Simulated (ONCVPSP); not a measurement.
# Potentials for Po compared

Generated with ld1.x 7.5 (TM, RRKJ, ultrasoft, PAW), atompaw 4.2 or ONCVPSP 4.0.1. The cutoff is in Ry: for ld1.x and atompaw files where the sum of valence levels is converged to 10 mRy in a Bessel basis, for ONCV files where the hardest occupied wave has 1 mHa per electron of residual kinetic energy. The error is the largest all-electron minus pseudo excitation energy over each file’s own test configurations (ionisations up to +4, promotions, holes and added fractions of an electron), all of which were solved. The labels leave out finer settings (local radius, basis sizes, second energies), which also bear on the numbers. Spin-polarised tests are not counted. The rows are a selection from randomly drawn settings: files with unsolved tests, undetermined cutoffs or missed reference levels are left out.

```tsv
potential	cutoff (Ry)	largest error (meV)	bound ghosts
ONCV, PBE, scalar-relativistic, rc 1.92/1.52/1.52 (spd), local d, core correction yes, reference 5s2 5p6 5d10 6s2 6p4, qcut 8.4/11.7/11.6, projectors 2/2/0	81	-94	none
ONCV, PBEsol, scalar-relativistic, rc 1.55/2.00 (sp), local s, core correction yes, reference 6s2 6p3.75, qcut 3.6/3.8, projectors 0/2	122	-433	none
```

Task: Fill in the row for Po: ONCV, PBE, fully relativistic, rc 1.30/1.35/1.45 (spd), local smoothed, core correction yes, reference 5s2 5p6 5d10 6s1 6p5, qcut 11.6/9.9/9.8, projectors 2/3/2.

Result: cutoff 84 Ry, largest error -8.2 meV, bound ghosts: none.

Task: Fill in the row for Po: ONCV, PBEsol, scalar-relativistic, rc 1.25/1.15/1.80 (spd), local smoothed, core correction no, reference 5s2 5p6 5d10 6s2 6p2, qcut 7.4/10.4/10.2, projectors 2/2/2.

Result: cutoff 105 Ry, largest error -12 meV, bound ghosts: none.

Task: Fill in the row for Po: ONCV, LDA (Perdew-Zunger), scalar-relativistic, rc 1.30/1.15/1.70 (spd), local smoothed, core correction yes, reference 5s2 5p6 5d10 6s2 6p2, qcut 9.9/13.3/9.8, projectors 2/3/3.

Result: cutoff 120 Ry, largest error -12 meV, bound ghosts: none.

Time and hardware: 5 timed runs behind this needed 3.9 to 9.6 s of wall time each (median 5.3 s), on one thread (processor not recorded).
